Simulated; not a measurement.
The gradient vanishes at this geometry of CH(SiH3)3.

```xyz
14

C     -0.0707     0.0000     0.4994
H     -0.2003     0.0000     1.5958
Si     1.7911     0.0000     0.1450
H      2.5640     0.0000     1.4255
H      2.1846    -1.2091    -0.6464
H      2.1846     1.2091    -0.6464
Si    -0.8895     1.5678    -0.1569
H     -0.7442     1.6279    -1.6444
H     -2.3479     1.5919     0.1820
H     -0.2450     2.7834     0.4329
Si    -0.8895    -1.5678    -0.1569
H     -0.7442    -1.6279    -1.6444
H     -0.2450    -2.7834     0.4329
H     -2.3479    -1.5919     0.1820
```
Charge 0, spin multiplicity 1.

Task: A frequency calculation with PBE/def2-TZVP, restricted as run follows. What does it show?

Result: First-order saddle, 95i cm⁻¹. Vibrational wavenumbers (cm⁻¹): 95i, 120, 141, 150, 154, 198 (the lowest ones). The lowest imaginary mode moves mainly H4, H5, H6. Stepping along it and relaxing lowers the energy by 3.04 kJ/mol: the bonds are kept, in a shape that is tetrahedral (that point against this one: another conformation, H–Si–C–Si torsions 44/49° against 3/57°), and the point group is then C3 (minimum).
